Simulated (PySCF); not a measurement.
H₄As₂F₄Ga₂, singlet, at a GFN2-xTB geometry (such geometries of metal compounds can be far from the true shape). Base run: DF-M06/STO-3G in PySCF.

PySCF was given this input:
```python
from pyscf import gto, scf, dft

mol = gto.M(
    atom='''
Ga    1.26531324    1.17305256    0.54146804
Ga   -0.96081441   -1.08955435   -0.41090801
As    0.32204040    3.33058346    0.07443057
H    -0.22281434    3.36374378    1.48172250
H    -0.90975277    2.61474262   -0.38571392
F     2.73892581    0.41405079    1.17682113
F     0.72150626   -0.11475080   -1.06864127
As   -0.84601771   -3.47434229   -0.41827585
H    -1.55210633   -3.47678547    0.91491276
H     0.47260851   -3.35986031    0.28907711
F    -0.19809595   -0.14818381    1.27370445
F    -2.14413035    0.18374569   -0.82638047
''',
    basis='sto-3g',
    verbose=4,
)

mf = dft.RKS(mol)
mf.xc = 'm06'
mf = mf.density_fit(auxbasis='def2-universal-jkfit')
mf.kernel()
```

Variants of this job, named by their change:

| change | ΔE vs base (mEh) | grid points | electrons on the grid |
|---|---|---|---|
| base | 0.000 | 178936 | 168.00005 |
| grids.radi_method = delley | 0.362 | 187768 | 168.00004 |
| grids.atom_grid = (30, 110) | -350.7 | 29472 | 168.00397 |
| grids.prune = off | -0.001 | 307240 | 168.00005 |
| grids.radi_method = mura_knowles | 0.015 | 169792 | 168.00004 |
| grids.prune = dft.gen_grid.treutler_prune | 0.146 | 165400 | 168.00005 |
| grids.radi_method = gauss_chebyshev | 0.211 | 176176 | 168.00005 |
| grids.level = 5 | -0.073 | 449696 | 168.00000 |
| grids.becke_scheme = stratmann | -0.028 | 178936 | 168.00001 |
| grids.level = 7 | -0.096 | 906864 | 168.00000 |
| grids.level = 4 | -0.030 | 299304 | 168.00000 |
